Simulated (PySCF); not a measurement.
## Radial density of U⁸⁸⁺ (uranium, charge +88)

UHF, [He] 2s2, closed-shell 1S. Computed with PySCF 2.14 in an even-tempered Gaussian basis (18 s from 80 bohr⁻², ratio 2.2; 8 p from 120 bohr⁻², ratio 2.4; 5 d from 360 bohr⁻², ratio 2.4; 5 f from 550 bohr⁻², ratio 2.4; 4 g from 820 bohr⁻², ratio 2.4), with scalar relativity by spin-free X2C-1e.

| r (bohr) | 4πr²ρ (e/bohr) |
| --- | --- |
| 0.0113 | 106.3 |
| 0.0190 | 50.18 |
| 0.0319 | 33.48 |
| 0.0537 | 36.83 |
| 0.0903 | 8.979 |
| 0.152 | 0.1702 |
| 0.255 | 8.190e-05 |

Densities and radii are taken from the X2C orbitals without a picture-change correction, which distorts them close to the nucleus.
